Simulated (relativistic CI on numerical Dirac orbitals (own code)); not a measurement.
**Inner-shell lines of Md80+**

Calculated at this level of theory: Dirac-Coulomb-Breit CI, KLI orbitals optimised for each configuration, QED by a radiative potential, valence Slater integrals scaled by 0.85 (own radial code, finite nucleus).

Configurations in the expansion (outside the closed core 2s2 2p6 3s2 3p6): 1s2 3d3, 1s 3d3 4p. Levels of other configurations are missing.

The table holds the strongest lines. The upper levels have an inner-shell vacancy. Auger decay, open to those above the ionisation limit, is not computed, and radiative decays to configurations outside the model are missing too. Absolute energies can be off by a few tenths of a per cent, and at this charge the scaling can make term splittings too narrow, so close lines can change order. LS names give the leading component, which can be well under half, for lower levels too. Brackets number the levels in order of energy.

```tsv
E (eV)	Upper	Lower	A (s⁻¹)	gA (s⁻¹)
145645.6	1s 3d3 4p 2H°_11/2 [26]	1s2 3d3 2H_9/2 [4]	2.67e+15	3.20e+16
145661.1	1s 3d3 4p 2I°_13/2 [59]	1s2 3d3 2H_11/2 [11]	2.66e+15	3.73e+16
145663.2	1s 3d3 4p 4G°_11/2 [56]	1s2 3d3 4F_9/2 [9]	2.57e+15	3.09e+16
145669.3	1s 3d3 4p 4G°_11/2 [65]	1s2 3d3 2H_11/2 [11]	2.30e+15	2.76e+16
145680.8	1s 3d3 4p 4G°_11/2 [124]	1s2 3d3 2G_9/2 [17]	2.68e+15	3.22e+16
146283.4	1s 3d3 4p 2F°_5/2 [52]	1s2 3d3 2D_3/2 [1]	5.11e+15	3.07e+16
146293.9	1s 3d3 4p 2D°_5/2 [133]	1s2 3d3 2D_5/2 [7]	5.45e+15	3.27e+16
146296.6	1s 3d3 4p 2G°_7/2 [115]	1s2 3d3 2H_9/2 [4]	3.34e+15	2.67e+16
146296.6	1s 3d3 4p 2F°_7/2 [136]	1s2 3d3 2D_5/2 [7]	5.67e+15	4.54e+16
146296.9	1s 3d3 4p 2G°_7/2 [119]	1s2 3d3 2G_7/2 [5]	4.22e+15	3.37e+16
146298.0	1s 3d3 4p 2H°_9/2 [120]	1s2 3d3 2G_7/2 [5]	5.14e+15	5.14e+16
146298.0	1s 3d3 4p 2H°_9/2 [116]	1s2 3d3 2H_9/2 [4]	3.65e+15	3.65e+16
146299.2	1s 3d3 4p 2H°_11/2 [160]	1s2 3d3 2H_11/2 [11]	2.25e+15	2.71e+16
146299.2	1s 3d3 4p 2I°_11/2 [117]	1s2 3d3 2H_9/2 [4]	5.13e+15	6.16e+16
146305.1	1s 3d3 4p 2G°_9/2 [172]	1s2 3d3 2H_11/2 [11]	3.00e+15	3.00e+16
146307.4	1s 3d3 4p 4D°_7/2 [178]	1s2 3d3 4P_5/2 [13]	5.69e+15	4.55e+16
146307.7	1s 3d3 4p 4F°_7/2 [152]	1s2 3d3 4F_7/2 [8]	3.61e+15	2.89e+16
146307.7	1s 3d3 4p 4G°_9/2 [153]	1s2 3d3 4F_7/2 [8]	4.29e+15	4.29e+16
146308.1	1s 3d3 4p 2D°_5/2 [181]	1s2 3d3 4P_5/2 [13]	4.31e+15	2.59e+16
146308.6	1s 3d3 4p 4G°_11/2 [159]	1s2 3d3 4F_9/2 [9]	4.17e+15	5.00e+16
146308.8	1s 3d3 4p 2F°_5/2 [175]	1s2 3d3 4P_3/2 [10]	4.46e+15	2.68e+16
146309.1	1s 3d3 4p 2H°_11/2 [176]	1s2 3d3 2H_11/2 [11]	3.48e+15	4.18e+16
146309.7	1s 3d3 4p 2G°_9/2 [161]	1s2 3d3 4F_9/2 [9]	3.48e+15	3.48e+16
146310.5	1s 3d3 4p 2D°_5/2 [195]	1s2 3d3 2F_7/2 [14]	4.66e+15	2.80e+16
146311.4	1s 3d3 4p 2G°_9/2 [198]	1s2 3d3 2F_7/2 [14]	5.30e+15	5.30e+16
146312.4	1s 3d3 4p 2F°_5/2 [200]	1s2 3d3 2F_5/2 [15]	4.28e+15	2.57e+16
146312.8	1s 3d3 4p 2I°_13/2 [184]	1s2 3d3 2H_11/2 [11]	5.25e+15	7.35e+16
146313.2	1s 3d3 4p 2G°_7/2 [202]	1s2 3d3 2F_5/2 [15]	3.26e+15	2.61e+16
146313.7	1s 3d3 4p 2F°_5/2 [209]	1s2 3d3 2D_3/2 [16]	5.30e+15	3.18e+16
146321.4	1s 3d3 4p 4G°_11/2 [214]	1s2 3d3 2G_9/2 [17]	5.66e+15	6.80e+16
146321.6	1s 3d3 4p 2D°_5/2 [222]	1s2 3d3 2P_3/2 [18]	5.44e+15	3.26e+16
146321.9	1s 3d3 4p 2F°_7/2 [229]	1s2 3d3 2D_5/2 [19]	6.04e+15	4.83e+16
146322.1	1s 3d3 4p 2G°_9/2 [215]	1s2 3d3 2G_9/2 [17]	5.80e+15	5.80e+16
146324.6	1s 3d3 4p 2D°_5/2 [230]	1s2 3d3 2D_5/2 [19]	4.88e+15	2.93e+16
146325.8	1s 3d3 4p 2F°_7/2 [217]	1s2 3d3 2G_9/2 [17]	3.37e+15	2.69e+16
```

Run time: the run behind this took 0.19 s of wall time on one thread (processor not recorded).
